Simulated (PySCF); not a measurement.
Predicted microwave data (PBE0/pcSseg-1 in PySCF (dipole) on a GFN2-xTB geometry, gas phase) for one isomer of C8H11P:

| Item | Value |
| --- | --- |
| Rotational constants | A = 3433, B = 917.4, C = 786.8 MHz |
| Dipole components | \|μa\| = 0.24 D, \|μb\| = 0.00 D, \|μc\| = 1.15 D |
| Inertial defect | -55.72 u·Å² |
| κ | -0.90 |

Problem. Which structure is it? (One computed conformer of each.)
A. `[CH:1]#[C:2][CH2:3][P:4]1[CH2:5][CH2:6][CH:7]=[C:8]1[CH3:9]` with C2–C3–P4–C5 -166°, C3–P4–C5–C6 82°, P4–C5–C6–C7 17°, C5–C6–C7–C8 -12°, C3–P4–C8–C7 -89°
B. `[CH2:1]=[CH:2][CH2:3][P:4]([C:5]#[C:6][CH3:7])[CH:8]=[CH2:9]` with C1–C2–C3–P4 -111°, C2–C3–P4–C5 173°, C3–P4–C8–C9 128°
C. `[CH:1]1=[CH:2][P:3]([CH:4]2[CH2:5][CH2:6]2)[CH:7]=[CH:8][CH2:9]1` with C2–P3–C4–C5 -97°, C1–C2–P3–C4 -133°, P3–C4–C5–C6 -108°, C2–P3–C7–C8 34°, C7–C8–C9–C1 -35°
D. `[CH2:1]=[CH:2][c:3]1[cH:4][pH:5][c:6]([CH3:7])[c:8]1[CH3:9]` with C1–C2–C3–C4 -21°
E. `[CH2:1]=[CH:2][p:3]1[c:4]([CH3:5])[cH:6][cH:7][c:8]1[CH3:9]` with C1–C2–P3–C4 135°

Solution. C. It is C1=CP(C2CC2)C=CC1, a near-prolate asymmetric top, point group Cs. The candidates at the same level (rigid rotor, commonest isotopes):

```csv
SMILES,A (MHz),B (MHz),C (MHz),μa (D),μb (D),μc (D),Δ (u·Å²),point group,rotor
C=Cc1c[pH]c(C)c1C,2183,1119,753.5,0.05,1.12,0.59,-12.43,C1,asymmetric top
C=Cp1c(C)ccc1C,1595,1515,885.0,0.00,0.19,0.95,-79.51,Cs,asymmetric top
C#CCP1CCC=C1C,2165,1114,888.0,1.21,0.03,1.17,-117.79,C1,asymmetric top
C=CCP(C#CC)C=C,2236,741.6,629.7,1.03,0.28,1.38,-104.89,C1,asymmetric top
C1=CP(C2CC2)C=CC1,3433,917.4,786.8,0.24,0.00,1.15,-55.72,Cs,near-prolate asymmetric top
```

`C=Cc1c[pH]c(C)c1C` has A 36 % too low; `C#CCP1CCC=C1C` has A 37 % too low; `C=CCP(C#CC)C=C` has A 35 % too low; `C=Cp1c(C)ccc1C` has B 65 % too high. In the right answer the mirror of this Cs structure is the ac plane, so μb vanishes by symmetry. No structure here is proved a minimum.

Cost: 5 timed runs behind this (PBE0/pcSseg-1 NMR shielding; inputs of 20 atoms) took 29 s to 2.2 min of wall time each (median 63 s), on one thread of Intel Xeon 6975P-C or Intel Xeon Platinum 8259CL (where recorded). Some hosts were shared with other jobs, which can slow a run.
